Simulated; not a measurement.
The structure below was handed to an optimiser as a first guess. [Si(Me)2]+ (intended: bonds 6 C–H, 2 C–Si), torsions set: C2-Si1-C6-H7 = 60 deg, C6-Si1-C2-H3 = 90 deg.

```xyz
9

Si     0.0000     0.0009     1.2651
C      0.6008     1.3470     0.0206
H     -0.2151     2.0263    -0.2241
H      0.9912     0.9480    -0.9172
H      1.3846     1.9540     0.4722
C     -0.6027    -1.3554     0.0369
H      0.2180    -1.6882    -0.6004
H     -1.4007    -0.9996    -0.6161
H     -0.9762    -2.2329     0.5631
```
Charge +1, spin multiplicity 2.

### Question
Where does a relaxation with PBE0/def2-TZVP, unrestricted as run take it?

### Answer
After 15 energy evaluations the energy has fallen by 51.1 kJ/mol and the intended bonds are there. The end point (C2): minimum. The set torsions now read 74, 74°.

Final geometry:
Bonds (Å): Si1–C2 1.833, Si1–C6 1.833, C2–H3 1.100, C2–H4 1.097, C2–H5 1.090, C6–H7 1.101, C6–H8 1.097, C6–H9 1.090; angles (°): C2–Si1–C6 121.1, Si1–C2–H3 106.8, Si1–C2–H4 109.1, Si1–C2–H5 113.1, H3–C2–H4 108.0, H3–C2–H5 108.9, H4–C2–H5 110.7, Si1–C6–H7 106.8, Si1–C6–H8 109.1, Si1–C6–H9 113.1, H7–C6–H8 108.0, H7–C6–H9 108.9, H8–C6–H9 110.7.

At the end point <S²> = 0.75. Bonds are judged by distance (1.2 times the sum of covalent radii, 1.32 for bridging hydrogen, 1.5 where pieces are held stiffly; atoms across a flat four-ring of two O, N, S or halogen bridges, and doubly bridged s-block atoms, are not joined).

The first relaxation and Hessian took about 3 core-minutes (a rough figure).
